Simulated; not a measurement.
Mg5+, configuration [He] 2s2 2p3.

Method: scalar-relativistic Kohn-Sham, r2SCAN, spin-polarised, spherical densities, finite nucleus; open shells are filled with parallel spins first; meta-GGA in the generalised Kohn-Sham scheme; Fermi nuclear charge, rms radius 3.057 fm; computed with a radial shooting solver on a logarithmic mesh with Libxc functionals.

Energy parts (hartree):
| part | energy |
|---|---|
| total | -187.37734 |
| kinetic | 187.78109 |
| electron-nucleus | -416.89656 |
| Hartree | 55.03226 |
| exchange-correlation | -13.29412 |

Orbitals (lengths in bohr, moments of r in powers of bohr; <r^-3> diverges for s and p1/2; r(max) is where P^2 peaks):
1s up: occ. 1; eigenvalue (hartree) -52.06421; <r^4> 0.001373; r(max) 0.08513
1s down: occ. 1; eigenvalue (hartree) -51.81880; <r^4> 0.001332; r(max) 0.08496
2s up: occ. 1; eigenvalue (hartree) -7.44549; <r^4> 0.3600; r(max) 0.5143
2s down: occ. 1; eigenvalue (hartree) -6.92616; <r^4> 0.4065; r(max) 0.5242
2p up: occ. 3; eigenvalue (hartree) -6.28288; <r^4> 0.3173; r(max) 0.4337; <r^-3> 35.00
2p down: occ. 0; eigenvalue (hartree) -5.68945; <r^4> 0.3826; r(max) 0.4499; <r^-3> 32.64

The highest occupied level is 2p up at -170.97 eV. The spin density at the nucleus is -0.106 e/bohr^3 (1s -3.932, 2s 3.827). Summed over all electrons, <r^2> = 2.170 bohr^2, which gives a Langevin (diamagnetic) susceptibility term of -1.72 x 10^-6 cm^3/mol.

Timing: the run behind this took 0.08 s (wall time) on one thread (processor not recorded).
